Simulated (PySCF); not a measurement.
Work out the structure from these simulated measurements.

Formula: C5H6Cl4.

| Item | Value |
| --- | --- |
| 1H NMR | chemical shifts (computed TMS as zero) by class: 6.23 (1 H), 4.13 (1 H), 3.44 (1 H), 1.96 (1 H), 1.78 (1 H), 0.86 (1 H) ppm [GIAO PBE0/pcSseg-1] |
| NMR, other nuclei | isotropic shieldings of nuclei other than C and H, by class: 647 (1 Cl), 702 (1 Cl), 788 (1 Cl), 835 (1 Cl) ppm [GIAO PBE0/pcSseg-1] |
| Dipole | 3.44 D [PBE0/pcSseg-1] |
| Rotational structure | rotational constants A, B, C: 1.055, 0.603, 0.584 GHz [GFN2-xTB] |
| 13C NMR | chemical shifts (computed TMS as zero) by class: 89.5 (1 C), 59.6 (1 C), 50.7 (1 C), 26.9 (1 C), 26.0 (1 C) ppm [GIAO PBE0/pcSseg-1] |

Gas-phase values; electronic properties from PySCF, density fitting. Levels stand in brackets. The structure is a single GFN2-xTB conformer in the gas phase; no vibrational or solvent corrections. NMR classes are plain means over equivalent atoms (diastereotopic ones count apart unless rotation or inversion swaps them), as if these changed places fast.

**Question.** Give a SMILES that accounts for the data.

**Answer.** Numbering: `[Cl:1][CH2:2][C@@H:3]1[CH2:4][C@@:5]1([Cl:6])[CH:7]([Cl:8])[Cl:9]`. Its formula, C5H6Cl4, gives 1 degree of unsaturation: 1 ring and 0 π bonds in the structure found. 5 carbons fall into 5 classes; from least to most shielded: CHCl2 carbon [C7] (89.5 ppm), sp3 C–Cl carbon [C5] (59.6 ppm), sp3 C–Cl carbon [C2] (50.7 ppm), three-membered-ring carbon [C3] (26.9 ppm), three-membered-ring carbon [C4] (26.0 ppm). Hydrogen classes from least to most shielded: 1 H on a CHCl2 carbon, C7 (6.23 ppm), 1 H on an sp3 C–Cl carbon, C2 (4.13 ppm), 1 H on an sp3 C–Cl carbon, C2 (3.44 ppm), 1 H on a three-membered-ring carbon, C3 (1.96 ppm), 1 H on a three-membered-ring carbon, C4 (1.78 ppm), 1 H on a three-membered-ring carbon, C4 (0.86 ppm). The other shieldings belong to: 647 ppm, alkyl chlorine [Cl9]; 702 ppm, alkyl chlorine [Cl8]; 788 ppm, alkyl chlorine [Cl6]; 835 ppm, alkyl chlorine [Cl1]. The optimised geometry has point group C1 and is an asymmetric top. Structure: `ClC[C@@H]1C[C@@]1(Cl)C(Cl)Cl`. The assignments are read from this structure; whether some other isomer fits the data as well wasn't checked. The mirror image fits equally. NMR values of atoms bound to several Cl lack the spin–orbit term that these neighbours bring.

Conformer computed: `[Cl:1][CH2:2][C@@H:3]1[CH2:4][C@@:5]1([Cl:6])[CH:7]([Cl:8])[Cl:9]`: Cl1–C2–C3–C4 155°, C4–C5–C7–Cl8 27°.

Time and hardware: the PBE0/pcSseg-1 NMR shielding run behind this (15 atoms in its input) took 43 s on one thread (processor not recorded).
